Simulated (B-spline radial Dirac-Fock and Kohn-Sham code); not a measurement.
Calculated with an atomic code on a B-spline grid, using Dirac-Fock ΔSCF + Breit + QED. Free atoms and ions in their tabulated ground configurations, energies from the vacuum level.

Q: Order these levels by binding energy, lowest first.
A. Bk²⁺ 4s
B. Ta⁵⁺ 3d3/2
C. Tb²⁺ 3p3/2
D. No⁶⁺ 4d3/2
E. Bh⁴⁺ 4d5/2
F. Tl⁵⁺ 4s

A: F (928.8 eV), D (1252.5 eV), E (1345.3 eV), C (1630.0 eV), A (1773.9 eV), B (1862.0 eV).

Q: Order these levels by binding energy, lowest first.
A. U⁶⁺ 4d5/2
B. Md⁷⁺ 5p1/2
C. Rh⁷⁺ 3p3/2
D. Th³⁺ 4d5/2
E. Ce²⁺ 3d5/2
F. Pm²⁺ 3d3/2

A: B (512.8 eV), C (631.5 eV), D (708.3 eV), A (829.8 eV), E (898.6 eV), F (1071.2 eV).

Q: Order these levels by binding energy, lowest first.
A. Rf⁴⁺ 2p1/2
B. Bk³⁺ 2p3/2
C. Ac²⁺ 2p1/2
D. Cs³⁺ 1s
E. Cd²⁺ 1s
F. Bh³⁺ 2p3/2

A: C (19104.7 eV), B (19470.4 eV), F (24487.0 eV), E (26738.3 eV), A (30019.2 eV), D (36021.2 eV).
